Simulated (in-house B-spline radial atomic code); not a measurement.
Whole-atom quantities along the 4-electron series, configuration [He] 2s2. Breit and QED terms are first order and not part of the total energy; the density at the nucleus is averaged over the nuclear charge. Computed with an all-electron radial atomic-structure program (B-spline basis): Dirac-Hartree-Fock, average of the configuration, finite nuclei.

For ions that NIST doesn't list, the configuration is carried over from the isoelectronic series.

```
   ion    Z  E/Z² (Eh)  Σ<r²> (bohr²)  n(0)/Z³ (bohr⁻³)  Lamb diamagnetic shielding (ppm)  repulsion over attraction  Breit energy (eV)  vacuum polarisation (eV)  Dirac less non-relativistic energy (Eh)
Cn108+  112     -1.572      0.0040349            18.819                           8449.41                  0.0048114             839.18                   -712.56                                 -4213.82
Fl110+  114    -1.5921      0.0037725            21.137                           8868.54                  0.0046836             900.27                   -810.59                                 -4624.52
Mc111+  115          ?              ?                 ?                                 ?                          ?                  ?                         ?                                        ?
Lv112+  116    -1.6136      0.0035235            23.844                           9322.54                  0.0045581             965.83                    -923.6                                 -5074.28
Ts113+  117          ?              ?                 ?                                 ?                          ?                  ?                         ?                                        ?
Og114+  118    -1.6366      0.0032872             26.99                           9815.57                  0.0044347            1036.26                  -1054.07                                 -5567.07
```

Problem. Fill in the row of Mc111+.

Solution. E/Z² (Eh): -1.6027; Σ<r²> (bohr²): 0.0036462; n(0)/Z³ (bohr⁻³): 22.478; Lamb diamagnetic shielding (ppm): 9091.59; repulsion over attraction: 0.0046204; Breit energy (eV): 932.52; vacuum polarisation (eV): -865.36; Dirac less non-relativistic energy (Eh): -4844.68.

Problem. Fill in the row of Ts113+.

Solution. E/Z² (Eh): -1.6249; Σ<r²> (bohr²): 0.0034038; n(0)/Z³ (bohr⁻³): 25.36; Lamb diamagnetic shielding (ppm): 9563.93; repulsion over attraction: 0.0044961; Breit energy (eV): 1000.41; vacuum polarisation (eV): -986.5; Dirac less non-relativistic energy (Eh): -5315.06.

Problem. With what power of Z does the column «vacuum polarisation (eV)» change over this range?

Solution. A fit of the logarithm of its size against log Z from Z = 112 to 118 has slope 7.50.

Run times: 12 timed runs behind this took 0.02 to 0.17 s of wall time each (median 0.08 s), on one thread (processor not recorded).
